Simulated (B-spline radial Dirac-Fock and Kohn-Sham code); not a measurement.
# Bk⁷⁺: non-radiative channels of the 2s vacancy

System: berkelium as Bk⁷⁺ in the configuration [Rn] 5f4.

Level of theory: independent-particle rates on relativistic LDA orbitals of the hole state (multipoles up to L = 3, Coulomb Auger matrix elements, transition energies from Dirac-Fock); a radial atomic solver. Kinetic energies are configuration averages from the vacuum level; the two-hole energies are estimated from single-hole states.

```csv
transition,kinetic energy (eV),width (meV),share (%)
L1-L2N6,209.7,196,1.4
L1-L2N7,225.6,263,1.9
L1-L2O1,337.8,91.9,0.7
L1-L3M3,592.6,425,3.1
L1-L3M4,1199.4,3390,24.6
L1-L3M5,1438.2,4060,29.4
L1-L3N1,3889.6,252,1.8
L1-L3N2,4073.7,101,0.7
L1-L3N3,4396.8,116,0.8
L1-L3N4,4689.4,551,4.0
L1-L3N5,4749.6,641,4.6
L1-L3N6,5144.5,339,2.5
L1-L3N7,5160.5,402,2.9
L1-L3O4,5554.4,115,0.8
L1-L3O5,5567.7,132,1.0
L1-M1M1,11923.7,87.3,0.6
L1-M1M2,12345.0,185,1.3
L1-M1M3,13516.0,253,1.8
L1-M1M4,14126.7,182,1.3
L1-M1M5,14354.9,211,1.5
L1-M2M5,14753.9,92.4,0.7
L1-M4M5,16543.0,281,2.0
L1-M5M5,16773.1,71.2,0.5
L1-M1N3,17281.3,67.1,0.5
```

Coster-Kronig rates are the weakest part of this model and often come out 1.5 to 2.5 times too large. The listed channels hold 91 % of the non-radiative rate. Summed by principal shells, of 13.8 eV in all: LLM 57.1 %, LLN 20.7 %, LMM 10.3 %, LLO 4.8 %, LMN 4.6 %, LMO 1.0 %.

Values without a named source are computed, but for edge energies of neutral atoms, which are taken from tables.
